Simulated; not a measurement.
Spin states of CSi ([Si]=[C]). Each multiplicity (1, 3, 5) was relaxed separately from this start (or a copy with other small noise):

```xyz
2

Si     0.8468    -0.0268    -0.0201
C     -0.8468     0.0268     0.0201
```

Charge 0. Energies are electronic, without zero-point terms. Only these multiplicities were tried. The multiplicity alone is fixed; the spatial state is the one that the search reached.

Results with r2SCAN/6-31G (unrestricted):

```
state                          ΔE (kcal/mol)  <S²>  point group     bonding  Hessian
-----------------------------  -------------  ----  -----------  ----------  -------
broken-symmetry M_S = 0 state            7.8  1.04          C∞v  same bonds  minimum
triplet                                  0.0  2.08          C∞v  same bonds  minimum
quintet                                 35.4  6.00          C∞v  same bonds  minimum
```

- broken-symmetry M_S = 0 state: Bonds (Å): Si1–C2 1.766.
- triplet: Distances (Å): Si1–C2 1.775.
- quintet: Distances (Å): Si1–C2 2.042.

broken-symmetry M_S = 0 state: With <S²> = 1.04, this M_S = 0 solution mixes singlet and triplet and is not a pure singlet.
